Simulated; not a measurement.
Reaction (redistribution): `O=C[SiH2][SiH](O)Cl` + `[CH3][Al]([NH2])[OH]` → `O[SiH2][SiH](O)Cl` + `[CH3][Al]([NH2])[CH]=O`

Gas-phase electronic energies from the program, PBE0-D4/def2-TZVP geometries. CBS: MP2 limit from def2 TZ/QZ plus the TZ coupled-cluster correction, frozen cores. DFT in def2-TZVPP. Each species was taken in one conformer, which may not be the lowest.

(1) Is it downhill or uphill in electronic energy at CCSD(T)/CBS, and by how much? (Best estimate.)

(2) What do these levels give: ωB97X-V, B2PLYP, r2SCAN, CCSD/def2-TZVPP, CCSD(T)/def2-TZVPP, HF/def2-QZVPP? (Best estimate.)

Largest T1 diagnostic among the species: 0.014.

## Answers

(1) The calculation gave: Uphill: ΔE = +56.0 kJ/mol.

(2) Computed: ωB97X-V 53.0, B2PLYP 55.9, r2SCAN 60.3, CCSD/def2-TZVPP 55.2, CCSD(T)/def2-TZVPP 56.0, HF/def2-QZVPP 49.9 kJ/mol.

In def2-TZVPP, CCSD(T) changes the Hartree–Fock value by +6.3 kJ/mol (the triples alone add +0.8 kJ/mol) and MP2 changes it by +8.2 kJ/mol.

Wall times of runs on species here: PBE0-D4/def2-TZVP vibrational analysis (2 runs), 2.2 to 3.5 min each. They ran on 2 to 4 threads of Arm Neoverse V2 (where recorded). Some shared hosts; development build.
